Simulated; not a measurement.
At18+, configuration [Kr] 4d10 4f14 5s2 5p5.

Calculated with a radial shooting solver on a logarithmic mesh with Libxc functionals: Dirac Kohn-Sham, PBE, spin-unpolarised, spherical densities, point nucleus; open shells are shared between the two j in proportion to 2j + 1.

Energy parts (Ry):
part                        energy
total                  -45630.9279
kinetic                 53938.3722
electron-nucleus      -114210.2436
Hartree                 15442.8522
exchange-correlation     -801.9087

Orbitals (lengths in bohr, moments of r in powers of bohr):
| orbital | occ. | eigenvalue (Ry) | <1/r> | <r^2> | small-component weight |
|---|---|---|---|---|---|
| 1s1/2 | 2 | -7067.500 | 107.4 | 0.0003248 | 1.06e-01 |
| 2s1/2 | 2 | -1303.934 | 26.73 | 0.004849 | 2.47e-02 |
| 2p1/2 | 2 | -1254.862 | 26.64 | 0.003394 | 2.48e-02 |
| 2p3/2 | 4 | -1063.666 | 20.80 | 0.004569 | 2.15e-02 |
| 3s1/2 | 2 | -339.6223 | 9.787 | 0.03136 | 8.36e-03 |
| 3p1/2 | 2 | -317.4722 | 9.689 | 0.02840 | 8.31e-03 |
| 3p3/2 | 4 | -274.3116 | 8.156 | 0.03465 | 7.37e-03 |
| 3d3/2 | 4 | -238.4168 | 8.058 | 0.02627 | 7.26e-03 |
| 3d5/2 | 6 | -229.3339 | 7.726 | 0.02795 | 7.01e-03 |
| 4s1/2 | 2 | -101.3262 | 4.181 | 0.1480 | 2.94e-03 |
| 4p1/2 | 2 | -91.59916 | 4.070 | 0.1491 | 2.85e-03 |
| 4p3/2 | 4 | -80.73910 | 3.544 | 0.1783 | 2.49e-03 |
| 4d3/2 | 4 | -65.00082 | 3.359 | 0.1815 | 2.29e-03 |
| 4d5/2 | 6 | -62.96078 | 3.244 | 0.1910 | 2.20e-03 |
| 4f5/2 | 6 | -42.40923 | 2.953 | 0.1932 | 1.87e-03 |
| 4f7/2 | 8 | -41.91267 | 2.910 | 0.1981 | 1.83e-03 |
| 5s1/2 | 2 | -39.80748 | 1.896 | 0.6174 | 9.69e-04 |
| 5p1/2 | 1.66667 | -36.06235 | 1.806 | 0.6658 | 9.02e-04 |
| 5p3/2 | 3.33333 | -33.31433 | 1.636 | 0.7701 | 8.12e-04 |
| 5d3/2 | 0 | -27.50266 | 1.483 | 0.9069 | 6.96e-04 |
| 5d5/2 | 0 | -27.01971 | 1.450 | 0.9408 | 6.78e-04 |
| 6s1/2 | 0 | -21.31260 | 1.056 | 1.925 | 4.42e-04 |

The highest occupied level is 5p3/2 at -453.26 eV. Summed over all electrons, <r^2> = 11.40 bohr^2, which gives a Langevin (diamagnetic) susceptibility term of -9.03 x 10^-6 cm^3/mol. For comparison, the ionisation energy in NIST's Atomic Spectra Database is 481 eV (theoretical). In exact Kohn-Sham theory the highest level is minus the ionisation energy, but local and semilocal functionals leave it too shallow, through self-interaction and a potential that decays too fast; potentials with the right tail come closer. The density falls to 0.001 e/bohr^3 at r = 1.80 bohr.

Beside tabulated values, note that spin-unpolarised runs miss the spin-polarisation part of the exchange energy of open shells.

The run behind this took 0.22 s of wall time on one thread (processor not recorded).
